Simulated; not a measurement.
The osmium ion Os3+, 73 electrons, occupied as [Xe] 4f14 5d5.

Method: scalar-relativistic Kohn-Sham, LDA (Slater exchange, Perdew-Wang correlation), spin-unpolarised, spherical densities, point nucleus; computed with a radial shooting solver on a logarithmic mesh with Libxc functionals.

Energy parts (hartree):
total: -17241.9483
kinetic: 19110.3775
electron-nucleus: -42662.0566
Hartree: 6637.1469
exchange-correlation: -327.4162

Orbitals (lengths in bohr, moments of r in powers of bohr; <r^-3> diverges for s and p1/2; r(max) is where P^2 peaks):
orbital	occ.	eigenvalue (hartree)	r(max)	<r>	<r^-3>
1s	2	-2713.976	0.01103	0.01774	-
2s	2	-473.6535	0.06343	0.07493	-
2p	6	-412.7141	0.05220	0.06730	21890
3s	2	-111.0850	0.1789	0.1940	-
3p	6	-93.19596	0.1775	0.1947	4930
3d	10	-73.18511	0.1444	0.1763	625.6
4s	2	-24.31759	0.4049	0.4320	-
4p	6	-18.44822	0.4252	0.4597	1165
4d	10	-11.16271	0.4346	0.4892	127.5
5s	2	-4.50593	0.9119	1.002	-
4f	14	-3.06098	0.4048	0.5559	22.99
5p	6	-2.99805	1.028	1.159	184.8
5d	5	-1.29723	1.323	1.609	11.38

The highest occupied level is 5d at -35.300 eV. The density falls to 0.001 e/bohr^3 at r = 3.40 bohr. Summed over all electrons, <r^2> = 37.05 bohr^2, which gives a Langevin (diamagnetic) susceptibility term of -29.3 x 10^-6 cm^3/mol. For comparison, the ionisation energy in NIST's Atomic Spectra Database is 41 eV (theoretical). In exact Kohn-Sham theory the highest level is minus the ionisation energy, but local and semilocal functionals leave it too shallow, through self-interaction and a potential that decays too fast; potentials with the right tail come closer.

Beside tabulated values, note that spin-unpolarised runs miss the spin-polarisation part of the exchange energy of open shells.

The calculation behind this needed 0.2 s of wall time on one thread (processor not recorded).
